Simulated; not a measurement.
Nb XVII, configuration [Ar] 3d7.

All-electron calculation, scalar-relativistic Kohn-Sham, PBE, spin-polarised, spherical densities, finite nucleus; open shells are filled with parallel spins first (spin-orbit coupling, left out, can overturn this in heavy ions); Fermi nuclear charge, rms radius 4.324 fm. Program: a radial shooting solver on a logarithmic mesh with Libxc functionals.

Energy parts (eV):
part                       energy
total                 -100785.367
kinetic                103868.937
electron-nucleus      -231307.609
Hartree                 29484.970
exchange-correlation    -2831.665

Orbitals (lengths in bohr, moments of r in powers of bohr):
orbital  occ.  eigenvalue (eV)     <r^2>
1s up       1        -19272.92  0.001757
1s down     1        -19272.89  0.001757
2s up       1        -3091.918   0.02933
2s down     1        -3086.514   0.02927
2p up       3        -2811.187   0.02308
2p down     3        -2807.150   0.02301
3s up       1        -855.6853    0.2072
3s down     1        -848.7670    0.2083
3p up       3        -763.5353    0.2074
3p down     3        -756.5062    0.2088
3d up       5        -617.9859    0.1845
3d down     2        -609.9099    0.1868

The highest occupied level is 3d down at -609.91 eV. The electron density at the nucleus is 8.4e+04 e/bohr^3 (large components only). The spin density at the nucleus is -3.70 e/bohr^3 (1s -0.35, 2s -10.25, 3s 6.90). The density falls to 0.001 e/bohr^3 at r = 1.30 bohr. Spin moment in Bohr magnetons: 3. For comparison, the ionisation energy in NIST's Atomic Spectra Database is 636 eV (theoretical). In exact Kohn-Sham theory the highest level is minus the ionisation energy, but local and semilocal functionals leave it too shallow, through self-interaction and a potential that decays too fast; potentials with the right tail come closer.

The run behind this needed 0.15 s on one thread (processor not recorded).
